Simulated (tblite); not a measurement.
Compound: C5H13AlBF2N.
Geometry (GFN2-xTB, Å), atoms numbered from 1 in this order:
```
atom  x, y, z in Å
C1     1.7180    0.3146    1.1096
N2     0.7032   -0.0998    0.1532
C3     1.2398   -0.0962   -1.1996
Al4   -0.0365   -1.9698    0.5556
C5    -1.7760   -1.3911   -0.3064
C6    -1.6421    0.1139   -0.5992
C7    -0.5204    0.7113    0.2930
B8    -0.4049    2.2770    0.0667
F9     0.6450    2.9155   -0.4161
F10   -1.4233    3.0707    0.3237
H11    1.2880    0.3135    2.1106
H12    2.5286   -0.4141    1.0922
H13    2.1181    1.3077    0.8872
H14    2.1944   -0.6198   -1.1957
H15    0.5636   -0.6515   -1.8498
H16    1.3850    0.9145   -1.5878
H17    1.0591   -2.8484   -0.1153
H18   -0.0643   -1.8954    2.1235
H19   -2.5520   -1.5116    0.4689
H20   -2.1960   -1.8864   -1.1893
H21   -2.5633    0.6623   -0.3872
H22   -1.4025    0.2882   -1.6496
H23   -0.8664    0.5219    1.3217
```

Level: GFN2-xTB in tblite, geometry and Hessian alike; calculated harmonic values, unscaled, isolated species. The method is semi-empirical: single wavenumbers can be off by several per cent or more. Modes of hydrogen on aluminium can be 10 to 20 % off. One conformer, not necessarily the lowest.

Harmonic wavenumbers (cm⁻¹): 36.6, 78.3, 117.8, 129.2, 139.3, 187.0, 203.1, 217.8, 259.8, 275.0, 305.2, 310.9, 348.1, 423.9, 448.5, 459.0, 495.9, 537.5, 550.0, 599.9, 606.1, 667.1, 755.5, 766.8, 855.4, 930.7, 964.5, 1033.3, 1035.2, 1051.3, 1076.2, 1094.5, 1138.4, 1158.1, 1200.2, 1223.0, 1239.5, 1251.7, 1265.6, 1274.3, 1314.0, 1324.9, 1406.9, 1425.7, 1458.0, 1464.6, 1470.9, 1475.1, 1483.1, 1509.0, 1660.4, 1729.6, 2838.2, 2852.6, 2922.2, 2953.3, 2961.4, 2978.2, 2981.4, 3000.0, 3002.4, 3012.4, 3021.9.

A = 1705, B = 844.9, C = 677.8 MHz; mass 163.092 u (most abundant isotopes); point group C1, symmetry number 1.

Question: Zero-point energy?

Answer: ½Σν̃ = 38478 cm⁻¹ = 460.30 kJ/mol.

Question: Entropy at 273.15 K, 1 bar (ideal gas, RRHO, classical rotation)?

Answer: Translation 170.57, rotation 125.17, vibration 148.49: S = 444.2 J/(mol K).

Question: And Cp and H(273.15 K) − H(0)?

Answer: Cp = 192.96 J/(mol K), of which vibrations give 159.71 (their classical limit is 63 R = 523.8); H(273.15 K) − H(0) = 31.21 kJ/mol without the zero-point energy, 22.13 from vibrations.

Question: Which modes carry the vibrational entropy at 273.15 K?

Answer: 36.6 cm⁻¹: 22.01; 78.3 cm⁻¹: 15.74; 117.8 cm⁻¹: 12.41; 129.2 cm⁻¹: 11.67; 139.3 cm⁻¹: 11.07; 187.0 cm⁻¹: 8.77 J/(mol K); the other 57 give 66.81 together.

Question: How do the functions run with temperature in this model?

Answer: 
```
 T (K)  S (J/(mol K))  Cp (J/(mol K))  H − H(0) (kJ/mol)  G − H(0) (kJ/mol)  ln q(vib)
   150          350.3           125.8              11.51             -41.04       3.74
   250          427.7           180.8              26.88             -80.04       7.29
298.15          461.7           206.0              36.20            -101.46       9.01
   400          529.4           256.6              59.80            -151.97      12.60
   600          649.4           335.4             119.49            -270.13      19.43
   900          800.9           410.5             232.38            -488.44      28.93
```

q(vib) and H(0) count from the zero-point level.

Hindered rotation and anharmonicity are outside this model. Other conformers, if any are populated, would add a mixing term that is left out. The structure is chiral; the term R ln 2 for an equal mix with its mirror image is left out.

The run took 1.0 s wall on one thread, Arm Neoverse V2 (aarch64), no GPU, shared host with 192 logical CPUs at a one-minute load of 91. The figure is for the frequency step alone.
